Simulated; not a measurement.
Reactions of H$_{6}$O$_{2}$Si$_{2}$, SMILES `O[SiH2][SiH2]O`.

Program: an electronic-structure code. Geometries: PBE0-D4/def2-TZVP. ΔE: electronic, gas phase. CBS: MP2 limit from def2 TZ/QZ plus the TZ coupled-cluster correction, frozen cores. This one scheme is used for every species. Functionals use def2-TZVPP. B3LYP here is the variant with VWN-RPA as its local correlation; programs differ in this. For Ge outer-core shells are correlated without core-valence functions, which leaves a few kJ/mol of doubt a bond. Scalar relativity is left out up to krypton. One conformer a species, not always the lowest.

| reaction | B3LYP-D4 (kcal/mol) | PBE-D4 (kcal/mol) |
| --- | --- | --- |
| `O[SiH2][SiH2]O` + `C=[N][Al]([NH2])[OH]` → `C=N[SiH2][SiH2]O` + `[NH2][Al]([OH])[OH]` | -6.9 | -7.9 |
| `O[SiH2][SiH2]O` + `O[SiH](Cl)Cl` → `O[SiH2][Si](O)(Cl)Cl` + silanol | -2.0 | -1.4 |
| `O[SiH2][SiH2]O` + `[SiH3]P` → `O[SiH2][SiH2]P` + silanol | -2.5 | -2.3 |
| `O[SiH2][SiH2]O` + `CC[C](=O)[ZnH]` → `O[SiH2][SiH2][ZnH]` + `CCC(=O)O` | -2.6 | -6.9 |
| `O[SiH2][SiH2]O` + `[SiH3][SiH2]S` → `O[SiH2]S[SiH2][SiH3]` + silanol | -20.4 | -18.6 |
| `O[SiH2][SiH2]O` + `F[SiH3]` → `O[SiH2][SiH2]F` + silanol | 0.8 | 1.1 |
| `O[SiH2][SiH2]O` + `O[SiH2][SiH3]` → `O[SiH2]O[SiH2][SiH3]` + silanol | -34.5 | -28.1 |
| `O[SiH2][SiH2]O` + `COC(=O)O` → `CO[SiH](O)[SiH2]O` + `O=CO` | -22.3 | -19.5 |
| `O[SiH2][SiH2]O` + `[OH][GeH2][CH2][SiH3]` → `O[SiH2][CH2][GeH2][OH]` + `O[SiH2][SiH3]` | -8.0 | -7.9 |
| `O[SiH2][SiH2]O` + `O[B](F)[GeH3]` → `O[SiH2][SiH2][GeH3]` + `OB(O)F` | -20.4 | -21.0 |

(1) Give the CCSD(T)/CBS values in the same order. (An estimate is asked.)

Largest T1 diagnostic: 0.016, for `CC[C](=O)[ZnH]`.

Answers

(1) The calculation gave: -7.5, -1.0, -2.8, -1.7, -21.6, 0.8, -35.0, -22.5, -7.8, -19.9 kcal/mol.

Wall times of runs on species here (5 to 14 atoms): PBE-D4/def2-TZVPP single point (26 runs), 0.65 to 4.3 s each on 2 to 4 threads, plus one NVIDIA H100 GPU for 4 of the runs; PBE0-D4/def2-TZVP vibrational analysis (14 runs), 7.5 s to 3 min each on 2 to 4 threads. They ran on various AMD EPYC, Arm Neoverse and Intel Xeon processors (where recorded). Some hosts and some GPUs were shared, and the program was a development build.
